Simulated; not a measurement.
Values are calculated unless marked as measured or tabulated.
Species: At5+. Configuration: [Hg] (the NIST ground configuration). Level of theory: Dirac Kohn-Sham, PBE, spin-unpolarised, spherical densities, finite nucleus; Fermi nuclear charge, rms radius 5.5391 fm (a radial shooting solver on a logarithmic mesh with Libxc functionals).

Radial electron density D(r) = 4 pi r^2 rho(r):

r (bohr)   D(r) (e/bohr)
0.0006857          8.833
0.0009219          13.55
0.00124            20.48
0.001666           30.33
0.002241           43.80
0.003012           61.12
0.00405            81.54
0.005445           102.5
0.007321           119.4
0.009843           126.8
0.01323            122.5
0.01779            113.3
0.02392            115.1
0.03242            137.6
0.04359            159.9
0.0586             151.4
0.07878            129.3
0.1059             141.2
0.1424             150.5
0.1915             107.1
0.2574             91.64
0.3461             104.8
0.4653             68.75
0.6256             35.31
0.8411             27.69
1.14               16.96
1.533              6.936
2.061              2.035
2.77              0.3327
3.725            0.01940
5.008          0.0002484

D(r) has 4 maxima, at r = 0.0102, 0.0472, 0.130, 0.333 bohr, and minima at 0.0202, 0.0833, 0.236 bohr, inside which lie 2.04, 10.97, 30.04 electrons.

The calculation behind this took 0.27 s on one thread (processor not recorded).
